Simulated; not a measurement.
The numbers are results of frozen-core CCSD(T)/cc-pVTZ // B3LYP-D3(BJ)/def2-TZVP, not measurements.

Input:
```yaml
crystal:
  periodic: [false, false, false]
  atoms:
    - { symbol: B, position_ang: [-0.562856, -0.520664, -0.122617] }
    - { symbol: B, position_ang: [0.951271, -1.211841, 0.199235] }
    - { symbol: B, position_ang: [0.787998, 0.299316, 0.169852] }
    - { symbol: B, position_ang: [-0.541403, 1.11638, -0.111687] }
    - { symbol: H, position_ang: [-1.592688, -1.051837, -0.345443] }
    - { symbol: H, position_ang: [1.438617, -2.274436, 0.299588] }
    - { symbol: H, position_ang: [0.72527, 1.569816, 0.161124] }
    - { symbol: H, position_ang: [-1.206208, 2.073267, -0.250051] }
basis:
  gaussian: { orbitals: cc-pVTZ }
correlation:
  method: ccsd_t
```

Output:

```
WARN dft: RAYON_NUM_THREADS=2 ignored (pool sized by the plan → 2); use --threads N
Functional definition: HF
995 factors; integrals over basis functions are off by at most 1.5e-3 eV
mean field evaluation 1: about -2744.9045 eV, gradient 2.8e1 eV
mean field evaluation 2: about -2744.9051 eV, gradient 2.8e1 eV
mean field evaluation 4: about -2747.7198 eV, gradient 3.4e0 eV
mean field evaluation 8: about -2747.7745 eV, gradient 2.0e-3 eV
mean field evaluation 16: about -2747.7733 eV, gradient 2.8e-1 eV
mean field -2747.77454720 eV, -100.9788521010 hartree, gradient 3.0e-6 eV, S^2 0.000000; 0 other end points of the search recorded, 0 dependent functions left out
4 core orbitals not correlated
reference -2747.77454720 eV, -100.9788521010 hartree; 8, 8 occupied and 164, 164 virtual orbitals, 995 factors
second order -11.43604529 eV of doubles, -0.00000000 eV of singles
cycle   1  -11.84797891 eV  change   -4.1e-1 eV  update   8.8e-2
cycle   2  -12.19469209 eV  change   -3.5e-1 eV  update   2.6e-2
cycle   3  -12.26269182 eV  change   -6.8e-2 eV  update   1.4e-2
cycle   4  -12.25720873 eV  change    5.5e-3 eV  update   4.4e-3
cycle   5  -12.25641991 eV  change    7.9e-4 eV  update   2.4e-3
cycle   6  -12.25656221 eV  change   -1.4e-4 eV  update   8.8e-4
cycle   7  -12.25646341 eV  change    9.9e-5 eV  update   2.8e-4
cycle   8  -12.25654464 eV  change   -8.1e-5 eV  update   1.2e-4
cycle   9  -12.25655238 eV  change   -7.7e-6 eV  update   3.6e-5
cycle  10  -12.25653150 eV  change    2.1e-5 eV  update   1.5e-5
cycle  11  -12.25654071 eV  change   -9.2e-6 eV  update   4.8e-6
perturbative correction -0.68341414 eV, -0.0251150063 hartree
Total energy: -2760.71450205 eV, -101.4543866708 hartree
```

Cost: roughly 30 core-seconds.
